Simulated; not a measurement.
Species: No3+. Configuration: [Rn] 5f13. Method: scalar-relativistic Kohn-Sham, r2SCAN, spin-unpolarised, spherical densities, finite nucleus; meta-GGA in the generalised Kohn-Sham scheme; Fermi nuclear charge, rms radius 5.9 fm (estimated from 0.836 A^(1/3) + 0.57 fm); computed with a radial shooting solver on a logarithmic mesh with Libxc functionals.

Normalised radial functions P(r) = r R(r), r in bohr:

```
   r/bohr * 4f, o 5s, + 5p (the largest magnitude, 1.82, reaches the edge; | marks zero, & curves that meet)
  0.00102                             &  o
 0.001584                             &   o
 0.002441                             *+   o
  0.00379                             *+   o
 0.005884                             * +  o
 0.009063                             *  &
  0.01407                            o*    +
  0.02168                       o     *      +
  0.03366                      o      |*    +
  0.05226                            o+ *
   0.0805                     +       |      * o
    0.125                       +     |    o           *
   0.1925                o            |         +                *
   0.2989                          o  |       +                  *
   0.4642            +                |             *        o
    0.715         +                   |  *             o
     1.11                       +     *  o
    1.724                             &
    2.655                             &
    4.123                             &
```

4f: eigenvalue -655.02 eV, 0 radial nodes, <r> = 0.295 bohr, 90 % of the charge inside 0.451 bohr. 5s: eigenvalue -509.53 eV, 4 radial nodes at r = 0.0126, 0.0535, 0.139, 0.314 bohr, <r> = 0.547 bohr, 90 % of the charge inside 0.770 bohr. 5p: eigenvalue -339.72 eV, 3 radial nodes at r = 0.0519, 0.148, 0.346 bohr, <r> = 0.622 bohr, 90 % of the charge inside 0.882 bohr.

Cost: the calculation behind this took 0.16 s of wall time on one thread (processor not recorded).
